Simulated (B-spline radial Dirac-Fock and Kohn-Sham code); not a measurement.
# M5 emission of Ra⁷⁺

System: Ra⁷⁺, configuration [Xe] 4f14 5d10 6s2 6p1.

Calculated with a radial atomic solver, using independent-particle rates on relativistic LDA orbitals of the hole state (multipoles up to L = 3, Coulomb Auger matrix elements, transition energies from Dirac-Fock).

```tsv
line	multipole	energy (eV)	rate (s⁻¹)	share (%)
Mζ1 (M5-N3)	E1	2223.6	5.37e+12	2.86
Mα2 (M5-N6)	E1	2821.4	8.80e+12	4.69
Mα1 (M5-N7)	E1	2829.3	1.72e+14	91.8
M5-O3	E1	2950.6	1.18e+12	0.629
```

The listed lines hold 99.9 % of the radiative rate. The radiative width is 0.124 eV in the length form and 0.124 eV in the velocity form; the two differ because the transition energies are not eigenvalue differences of the potential that gave the orbitals.
